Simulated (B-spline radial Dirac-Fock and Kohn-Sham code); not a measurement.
## Compton profile of Am⁷⁰⁺

System: Am⁷⁰⁺, [Ar] 3d7.

These are calculated numbers from an atomic code on a B-spline grid; the model is the impulse approximation on configuration-average Dirac-Fock orbitals. pz is in atomic units of momentum; subshell profiles are per electron, for a selection of subshells; open shells are spread over both j values by their weights.

| pz | J total | J 2s1/2 | J 3p1/2 | J 3d3/2 | J 3d5/2 |
| --- | --- | --- | --- | --- | --- |
| 0 | 0.6093 | 0.0252 | 0.0309 | 0.0221 | 0.0228 |
| 0.95 | 0.6079 | 0.0252 | 0.0309 | 0.0221 | 0.0228 |
| 1.4 | 0.6062 | 0.0251 | 0.0309 | 0.0221 | 0.0228 |
| 2 | 0.6029 | 0.0250 | 0.0309 | 0.0221 | 0.0228 |
| 2.9 | 0.5958 | 0.0247 | 0.0309 | 0.0221 | 0.0228 |
| 4.2 | 0.5809 | 0.0241 | 0.0306 | 0.0220 | 0.0228 |
| 6.2 | 0.5475 | 0.0228 | 0.0294 | 0.0220 | 0.0227 |
| 9 | 0.4832 | 0.0204 | 0.0258 | 0.0215 | 0.0222 |
| 13 | 0.3751 | 0.0162 | 0.0176 | 0.0194 | 0.0197 |
| 19 | 0.2363 | 0.0101 | 0.00658 | 0.0133 | 0.0131 |
| 28 | 0.1212 | 0.00385 | 0.00146 | 0.00514 | 0.00473 |
| 40 | 0.05623 | 0.00100 | 0.00120 | 0.00114 | 0.000956 |
| 58 | 0.02191 | 0.000604 | 0.000668 | 0.000132 | 9.75e-05 |
| 85 | 0.007846 | 0.000480 | 0.000181 | 9.53e-06 | 5.77e-06 |
| 120 | 0.002941 | 0.000234 | 4.11e-05 | < 1e-6 | < 1e-6 |

J(0) = 0.6093. The 3p3/2 subshell gives the largest part, 23 %.

Mean momentum ⟨p⟩ by subshell (a.u.): 1s1/2 119, 2s1/2 42.3, 2p1/2 54.7, 2p3/2 43.2, 3s1/2 21.7, 3p1/2 25.7, 3p3/2 22.4, 3d3/2 26.7, 3d5/2 25.7.
